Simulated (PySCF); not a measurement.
## [Eu(CH3)3]− at several levels of theory

Computed with PySCF 2.14.0 (density fitting, no spin-orbit coupling) at the geometry relaxed with PBE0:

```xyz
13
[Eu(CH3)3]− (singlet in the valence; each metal's 4f electrons, 7 of them, lie in its core potential, out of spins and levels)
Eu    0.0000    0.0000    0.0061
C     2.7096   -0.0044   -0.0014
H     3.1484    0.2896   -0.9826
H     3.1726    0.7013    0.7251
H     3.1726   -0.9909    0.2261
C    -1.3509    2.3488   -0.0014
H    -1.8250    2.5818   -0.9826
H    -2.1936    2.3969    0.7251
H    -0.7282    3.2430    0.2261
C    -1.3586   -2.3443   -0.0014
H    -1.3234   -2.8714   -0.9826
H    -0.9790   -3.0982    0.7251
H    -2.4445   -2.2521    0.2261
```

```
level                                                 basis    state  HOMO (eV)  gap (eV)  charge on Eu1 (e)  population of f-type functions on Eu1 (polarisation alone where 4f lies in the core)  dipole about the centre of mass (D)  largest force component (eV/Å)
 PBE0     Eu lcecp-0-SVP with ECP53, C def2-SVP, H def2-SVP  singlet          –         –               0.70                                                                                  0.01                                 0.01                            0.01
 TPSS                                              the same  singlet          –         –               0.64                                                                                  0.01                                 0.00                            0.21
 PBE0  Eu lcecp-0-TZVP with ECP53, C def2-TZVP, H def2-TZVP  singlet          –         –               1.36                                                                                  0.01                                 0.01                            0.38
```

In the lcecp rows the 4f levels are missing from HOMO and gap, and the state counts the valence alone.

Charges are Mulliken's, which hang on the basis. The relaxation used the grid (50, 194), these runs (75, 302) or, all-electron (x2c bases, spin-free X2C Hamiltonian), (99, 590).

Task: What does PBE with Eu lcecp-0-SVP with ECP53, C def2-SVP, H def2-SVP give here?

Result: state singlet, charge on Eu1 (e) 0.53, population of f-type functions on Eu1 (polarisation alone where 4f lies in the core) 0.01, dipole about the centre of mass (D) 0.01, largest force component (eV/Å) 0.28. Time: 8.3 s on 2 threads of Arm Neoverse V1, with other jobs on the host, from an already converged density.

A frequency check found unstable modes (3, the lowest at -37 cm⁻¹), so the relaxed geometry is a saddle point, or these are noise. An lcecp potential fixes the number of 4f electrons, so in runs with it no electron can move into or out of that shell.
